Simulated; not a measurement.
Species: the iodine ion I2+. Configuration: [Kr] 4d10 5s1.5 5p3 6p0.5 (fractional occupations, a model configuration).

All-electron calculation, scalar-relativistic Kohn-Sham, r2SCAN, spin-polarised, spherical densities, finite nucleus; open shells are filled with parallel spins first (spin-orbit coupling, left out, can overturn this in heavy ions); meta-GGA in the generalised Kohn-Sham scheme; Fermi nuclear charge, rms radius 4.75 fm. Program: a radial shooting solver on a logarithmic mesh with Libxc functionals.

Energy parts (Ry):
part                        energy
total                 -14231.12681
kinetic                14937.83780
electron-nucleus      -34344.91513
Hartree                 5537.84768
exchange-correlation    -361.89717

Orbitals (lengths in bohr, moments of r in powers of bohr; <r^-3> diverges for s and p1/2; r(max) is where P^2 peaks):
\begin{tabular}{lrrrrrr}
orbital & occ. & eigenvalue (Ry) & r(max) & <r^-3> & <r^4> & <r^2> \\ \hline
1s up & 1 & -2430.295 & 0.01754 & - & 2.647e-06 & 0.001005 \\
1s down & 1 & -2430.278 & 0.01754 & - & 2.647e-06 & 0.001005 \\
2s up & 1 & -378.2274 & 0.09906 & - & 0.0004506 & 0.01619 \\
2s down & 1 & -378.2248 & 0.09906 & - & 0.0004505 & 0.01619 \\
2p up & 3 & -339.4304 & 0.07950 & 5773 & 0.0003263 & 0.01283 \\
2p down & 3 & -339.4199 & 0.07950 & 5773 & 0.0003263 & 0.01283 \\
3s up & 1 & -78.23927 & 0.2852 & - & 0.01919 & 0.1123 \\
3s down & 1 & -78.22964 & 0.2852 & - & 0.01918 & 0.1123 \\
3p up & 3 & -65.58400 & 0.2791 & 1108 & 0.02022 & 0.1127 \\
3p down & 3 & -65.57133 & 0.2791 & 1108 & 0.02021 & 0.1127 \\
3d up & 5 & -46.65939 & 0.2321 & 151.9 & 0.01776 & 0.09856 \\
3d down & 5 & -46.64630 & 0.2321 & 151.9 & 0.01775 & 0.09853 \\
4s up & 1 & -15.36012 & 0.6807 & - & 0.5643 & 0.6191 \\
4s down & 1 & -15.32883 & 0.6814 & - & 0.5634 & 0.6198 \\
4p up & 3 & -11.37106 & 0.7148 & 213.5 & 0.7797 & 0.7149 \\
4p down & 3 & -11.34222 & 0.7156 & 213.0 & 0.7697 & 0.7131 \\
4d up & 5 & -5.53626 & 0.7771 & 22.26 & 1.696 & 0.9927 \\
4d down & 5 & -5.48986 & 0.7773 & 22.50 & 1.577 & 0.9685 \\
5s up & 1 & -3.00647 & 1.674 & - & 21.86 & 3.878 \\
5s down & 0.5 & -2.64924 & 1.652 & - & 21.88 & 3.841 \\
5p up & 3 & -2.10318 & 1.906 & 27.02 & 39.39 & 5.147 \\
5p down & 0 & -1.74891 & 1.910 & 27.17 & 39.80 & 5.179 \\
6p up & 0.5 & -0.68989 & 4.882 & 4.324 & 1237 & 30.06 \\
\end{tabular}

The highest occupied level is 6p up at -9.386 eV. The configuration is held as typed, so some empty levels lie below it. Summed over all electrons, <r^2> = 53.60 bohr^2, which gives a Langevin (diamagnetic) susceptibility term of -42.4 x 10^-6 cm^3/mol. The spin density at the nucleus is 40.33 e/bohr^3 (1s -0.60, 2s 0.52, 3s 0.62, 4s 2.02, 5s 37.78). Spin moment in Bohr magnetons: 4. The electron density at the nucleus is 2.569e+05 e/bohr^3 (large components only).

Timing: the calculation behind this took 0.2 s (wall time) on one thread of Arm Neoverse V2. The host was shared, so the time is rough.
